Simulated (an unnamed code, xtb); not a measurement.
## C8H5N: which of two isomers lies lower

Structure I is `C#C[C@@H]1C=CC=C1C#N`, a singlet and structure II is `C#CC1=CC=C[C@@H]1C#N`, a singlet. Both are isolated molecules in the gas phase, relaxed with PBE0-D3(BJ)/def2-SVP.

Problem. Which of the two would you expect CCSD(T)/def2-SVP + ΔMP2/def2-TZVPP electronic energies to favour?

Solution. Structure II; the calculation gives E(II) − E(I) = −0.053 eV.

Level by level:

```
                             level              geometry  E(II) − E(I) (eV)  departure from the last row (eV)  job, with rough time for the two
                          GFN2-xTB              GFN2-xTB              −0.066                            −0.013                      optimisation
                         HF/STO-3G              GFN2-xTB              +0.001                            +0.054              single point, 0.44 s
                r2SCAN-D4/def2-SVP              GFN2-xTB              −0.053                            +0.001               single point, 4.2 s
              PBE0-D3(BJ)/def2-SVP  PBE0-D3(BJ)/def2-SVP              −0.062                            −0.008                optimisation, 52 s
                       HF/def2-SVP  PBE0-D3(BJ)/def2-SVP              −0.048                            +0.005           part of the CCSD(T) run
                      MP2/def2-SVP  PBE0-D3(BJ)/def2-SVP              −0.057                            −0.004           part of the CCSD(T) run
                  CCSD(T)/def2-SVP  PBE0-D3(BJ)/def2-SVP              −0.054                             0.000                      single point
CCSD(T)/def2-SVP + ΔMP2/def2-TZVPP  PBE0-D3(BJ)/def2-SVP              −0.053                                               single point, 1.9 min
```

As drawn, both hold the same kinds of bond in the same numbers.

HF/STO-3G finds them nearly level. The largest departure from CCSD(T)/def2-SVP + ΔMP2/def2-TZVPP is that of HF/STO-3G, 0.054 eV. The last row adds to CCSD(T) the change of the MP2 difference between the two basis sets, here 0.000 eV.

With thermal terms from frequencies at re-optimised GFN2-xTB minima (ideal gas, soft modes damped towards free rotors, one conformer each, 298.15 K, 1 atm): on the last row, ΔE + ΔZPE = −0.056, ΔH = −0.056, ΔG = −0.055 eV.

The correlated steps freeze 9 core orbitals. Codes used: unnamed code, xtb 6.7.1; the last row on 4 threads of Arm Neoverse V1 on a shared host.
